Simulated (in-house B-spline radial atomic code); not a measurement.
The outermost shell (largest non-relativistic mean radius) with and without relativity; Dirac values are averaged over j. Computed with an all-electron radial atomic-structure program (B-spline basis): non-relativistic Hartree-Fock and Dirac-Hartree-Fock, averages of the configuration (point nuclei without relativity, finite nuclei with it).

```json
{"ion": "F5+", "configuration": "[He] 2s2", "outermost shell": "2s", "radius non-relativistic (bohr)": "0.80846", "radius Dirac (bohr)": "0.80744", "radius change (%)": "-0.12658", "level non-relativistic (eV)": "-154.165", "level Dirac (eV)": "-154.34", "spin-orbit splitting (eV)": "-"}
{"ion": "Sc5+", "configuration": "[Ne] 3s2 3p4", "outermost shell": "?", "radius non-relativistic (bohr)": "?", "radius Dirac (bohr)": "?", "radius change (%)": "?", "level non-relativistic (eV)": "?", "level Dirac (eV)": "?", "spin-orbit splitting (eV)": "?"}
{"ion": "Se5+", "configuration": "[Ar] 3d10 4s1", "outermost shell": "?", "radius non-relativistic (bohr)": "?", "radius Dirac (bohr)": "?", "radius change (%)": "?", "level non-relativistic (eV)": "?", "level Dirac (eV)": "?", "spin-orbit splitting (eV)": "?"}
{"ion": "Kr5+", "configuration": "[Ar] 3d10 4s2 4p1", "outermost shell": "4p", "radius non-relativistic (bohr)": "1.5668", "radius Dirac (bohr)": "1.5584", "radius change (%)": "-0.53205", "level non-relativistic (eV)": "-76.795", "level Dirac (eV)": "-77.07", "spin-orbit splitting (eV)": "1.0226"}
{"ion": "At5+", "configuration": "[Xe] 4f14 5d10 6s2", "outermost shell": "6s", "radius non-relativistic (bohr)": "1.9962", "radius Dirac (bohr)": "1.8039", "radius change (%)": "-9.633", "level non-relativistic (eV)": "-64.751", "level Dirac (eV)": "-72.272", "spin-orbit splitting (eV)": "-"}
{"ion": "Hs5+", "configuration": "[Rn] 5f14 6d3", "outermost shell": "6d", "radius non-relativistic (bohr)": "1.6663", "radius Dirac (bohr)": "1.7004", "radius change (%)": "2.0426", "level non-relativistic (eV)": "-64.906", "level Dirac (eV)": "-62.18", "spin-orbit splitting (eV)": "2.4599"}
```

Q: Fill in the row of Sc5+.

A: outermost shell: 3p; radius non-relativistic (bohr): 1.0607; radius Dirac (bohr): 1.059; radius change (%): -0.16181; level non-relativistic (eV): -112.766; level Dirac (eV): -112.86; spin-orbit splitting (eV): 0.63921.

Q: Fill in the row of Se5+.

A: outermost shell: 4s; radius non-relativistic (bohr): 1.5887; radius Dirac (bohr): 1.5659; radius change (%): -1.4372; level non-relativistic (eV): -79.700; level Dirac (eV): -80.874.

Cost: 12 timed runs behind this needed 0.02 to 1.6 s of wall time each (median 0.23 s), on one thread (processor not recorded).
